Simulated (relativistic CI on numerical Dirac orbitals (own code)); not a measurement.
## Line list: Electric-dipole lines, Fm31+

Method of calculation: Dirac-Coulomb-Breit CI, orbitals from a KLI potential per configuration, model QED, unscaled Slater integrals (own radial code, finite nucleus).

Configuration list (outside the closed core [Kr] 4d10 4f14): 5s²5p⁶5d, 5s²5p⁶5f, 5s²5p⁵5d², 5s²5p⁶5g, 5s²5p⁶6s, 5s5p⁶5d², 5s²5p⁵5d5f, 5s²5p⁶6p, 5s²5p⁵5d5g, 5s5p⁶5d5f, 5s²5p⁶6d, 5s²5p⁵5d6s, 5s5p⁶5d5g, 5s²5p⁶6f, 5s²5p⁵5d6p, 5s²5p⁶7s, 5s²5p⁶7p, 5s²5p⁶6g, 5s5p⁶5f6s, 5p⁶5d³, 5p⁵5d⁴, 5p⁵5d³5f, 5p⁶5d5f², 5p⁶5f³, 5p⁵5d²5f², 5p⁶5f²5g, 5p⁶5f²6s, 5p⁵5d5f³, 5s5p⁶5f², 5s5p⁵5f³. Double excitations out of closed p, d and f shells are left out; levels of such configurations are missing from the list, as are those of other unlisted configurations, and high levels can miss mixing partners. These lack a partner that the ground configuration has and come out too high: 5s²5p⁵5d5g, 5s²5p⁵5d6s, 5s²5p⁵5d6p, 5s²5p⁶6p, 5s²5p⁶6d.

```csv
λ vac (nm),Lower,Upper,A (s⁻¹),E lower (cm⁻¹),E upper (cm⁻¹)
3.6235,5s²5p⁶5d ²D5/2 [2],5s²5p⁵5d6s ²F°7/2 [145],1.56e+12,161912,2921684
4.7669,5s²5p⁶5d ²D3/2 [1],5s²5p⁵5d² ²D°3/2 [38],4.93e+12,0,2097802
4.8062,5s²5p⁶5d ²D5/2 [2],5s²5p⁵5d² ²P°3/2 [46],3.42e+12,161912,2242579
4.8143,5s²5p⁶5d ²D3/2 [1],5s²5p⁶6p ²P°1/2 [37],4.06e+12,0,2077132
4.8266,5s²5p⁶5d ²D5/2 [2],5s²5p⁵5d² ²F°7/2 [45],3.38e+12,161912,2233752
4.8435,5s²5p⁶5d ²D5/2 [2],5s²5p⁵5d² ²D°5/2 [44],3.85e+12,161912,2226515
5.0791,5s²5p⁶5d ²D3/2 [1],5s²5p⁵5d² ⁴G°5/2 [35],1.26e+12,0,1968852
5.7003,5s²5p⁵5d² ⁴D°3/2 [3],5s5p⁶5d² ⁴F3/2 [119],1.45e+12,997811,2752107
5.7661,5s²5p⁵5d² ²H°11/2 [13],5s5p⁶5d² ²G9/2 [143],1.07e+12,1185984,2920269
5.7770,5s²5p⁵5d² ²G°7/2 [6],5s5p⁶5d² ⁴F5/2 [120],1.24e+12,1028257,2759261
6.5103,5s²5p⁶5d ²D3/2 [1],5s²5p⁶5f ²F°5/2 [32],1.49e+12,0,1536029
6.5792,5s²5p⁵5d² ⁴F°5/2 [5],5s²5p⁵5d5f ⁴G7/2 [72],1.28e+12,1018725,2538674
6.6299,5s²5p⁵5d² ²G°7/2 [6],5s²5p⁵5d5f ²H9/2 [71],1.11e+12,1028257,2536575
6.6732,5s²5p⁶5d ²D3/2 [1],5s²5p⁵5d² ²D°5/2 [31],7.83e+11,0,1498542
6.7032,5s²5p⁵5d² ⁴G°9/2 [9],5s²5p⁵5d5f ⁴H11/2 [93],9.54e+11,1161474,2653297
6.7040,5s²5p⁵5d² ²G°7/2 [14],5s²5p⁵5d5f ⁴G9/2 [103],9.20e+11,1191797,2683434
6.7112,5s²5p⁵5d² ⁴D°3/2 [3],5s²5p⁵5d5f ⁴F5/2 [62],1.01e+12,997811,2487847
6.7181,5s²5p⁵5d² ²G°9/2 [19],5s²5p⁵5d5f ⁴G11/2 [111],1.23e+12,1233177,2721699
6.7276,5s²5p⁵5d² ²H°11/2 [13],5s²5p⁵5d5f ⁴H13/2 [97],9.35e+11,1185984,2672393
6.7340,5s²5p⁵5d² ²P°3/2 [7],5s²5p⁵5d5f ²D5/2 [77],9.29e+11,1072116,2557125
6.9670,5s²5p⁵5d² ⁴F°9/2 [26],5s²5p⁵5d5f ²H11/2 [130],1.35e+12,1351917,2787256
7.0106,5s²5p⁵5d² ⁴G°11/2 [22],5s²5p⁵5d5f ²I13/2 [117],1.54e+12,1323333,2749737
7.1885,5s²5p⁶5d ²D5/2 [2],5s²5p⁶5f ²F°7/2 [33],1.30e+12,161912,1553026
7.2774,5s²5p⁶5d ²D5/2 [2],5s²5p⁶5f ²F°5/2 [32],5.06e+11,161912,1536029
7.4156,5s²5p⁵5d² ⁴G°9/2 [9],5s²5p⁵5d5f ²H11/2 [67],4.34e+11,1161474,2509977
7.4815,5s²5p⁶5d ²D5/2 [2],5s²5p⁵5d² ²D°5/2 [31],1.04e+12,161912,1498542
7.5075,5s²5p⁶5d ²D5/2 [2],5s²5p⁵5d² ²P°3/2 [30],1.10e+12,161912,1493907
7.5240,5s²5p⁶5f ²F°7/2 [33],5s²5p⁵5d5f ²G9/2 [138],2.17e+12,1553026,2882110
7.6394,5s²5p⁶5d ²D3/2 [1],5s²5p⁵5d² ²D°3/2 [21],1.00e+12,0,1308999
7.8268,5s²5p⁶5d ²D3/2 [1],5s²5p⁵5d² ²F°5/2 [20],3.91e+11,0,1277667
```

Terms are leading LS components. Brackets give the number of a level in order of energy, since labels repeat. The list gives strong lines, with weight on those to low levels, without lines whose two gauges differ by over a factor of 2.5, among the lowest 400 of 7543 levels, so that lines to higher ones, which can be the strongest, are missing. Levels whose partners in the same complex of configurations lie outside the list can be far off, and so can their lines. Rates are taken at the computed energies, electric ones in the length gauge.

At this charge energies of transitions that change n are usually good to better than 1 %, and those within a shell (Δn = 0) to a few per cent.

From the table, what is the radiative lifetime of 5s²5p⁶5f ²F°5/2?

The listed rates from this level add up to about 2.00e+12 s⁻¹, 100 % of its decay; with all channels τ = 5.00e-13 s.

LS names give the leading component of a level, which can be under half, so a name can repeat, a term be missing and a line seem to break the LS rules.

Cost: the run behind this took 12 s of wall time on one thread of Arm Neoverse V2. The host was shared with other jobs, which can slow a run.
